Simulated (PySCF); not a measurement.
Species: C6H7N2 (charge +1).
SMILES with atom numbers: `[CH:1]#[C:2][CH2:3][n+:4]1[cH:5][cH:6][nH:7][cH:8]1` (hydrogens: H9 on C1; H10, H11 on C3; H12 on C5; H13 on C6; H14 on N7; H15 on C8)

Cartesian coordinates in Å at the GFN2-xTB level; atoms count from 1:
```
atom  x, y, z in Å
C1    -1.8677    2.4955   -0.1865
C2    -1.7272    1.3081   -0.1717
C3    -1.5284   -0.1328   -0.1535
N4    -0.1164   -0.4432   -0.0150
C5     0.5476   -0.5971    1.1645
C6     1.8600   -0.8087    0.8677
N7     1.9646   -0.7739   -0.4887
C8     0.7588   -0.5489   -1.0059
H9    -2.0209    3.5346   -0.2017
H10   -1.9056   -0.5672   -1.0841
H11   -2.0713   -0.5676    0.6906
H12    0.0555   -0.5484    2.1150
H13    2.6976   -0.9771    1.5139
H14    2.8196   -0.8996   -1.0151
H15    0.5295   -0.4660   -2.0513
```

A PySCF run (density fitting, gas phase, GFN2-xTB geometry) gave HOMO -14.41 eV, LUMO -1.28 eV.

Problem. Which of these levels was it?
A. OPBE/pcSseg-1
B. HF/6-31G
C. PBE0/3-21G
D. KT2/def2-SVPD
E. PBE0/def2-SVPD

Solution. B. It is HF/6-31G. All candidates on this geometry:

```tsv
level and settings	kind	basis functions	SCF cycles	E (Eh)	HOMO (eV)	LUMO (eV)
KT2/def2-SVPD	GGA	216	16	-347.7364	-10.70	-6.41
OPBE/pcSseg-1	GGA	171	16	-341.8574	-10.67	-6.35
PBE0/def2-SVPD	global hybrid	216	14	-341.4110	-11.93	-5.46
PBE0/3-21G, grid level 4, energy threshold 1e-08 Eh	global hybrid	86	9	-339.7624	-11.85	-5.16
HF/6-31G	Hartree–Fock	86	12	-339.7574	-14.41	-1.28
```

The nearest other candidate, by the summed differences of HOMO and LUMO, is PBE0/3-21G: its HOMO differs by +2.56 eV and its LUMO by -3.88 eV. Cycle counts include a coarse-grid stage where the run had one. KT2 was designed for NMR shieldings or shifts; total energies of different functionals aren't comparable. At HF/6-31G the closed-shell solution lies near or past a triplet instability.

Wall time of the runs with 15 atoms in the input: HF/6-31G indirect spin-spin coupling, 6.2 s; PBE0/3-21G NMR shielding, 22 s; OPBE/pcSseg-1 NMR shielding, 30 s; TDDFT KT2/def2-SVPD, 46 s; TDDFT PBE0/def2-SVPD, 1.7 min. They ran on one thread of Arm Neoverse V1 (where recorded). The times give a sense of scale, and aren't a controlled comparison. Some hosts were shared, so the times are rough.
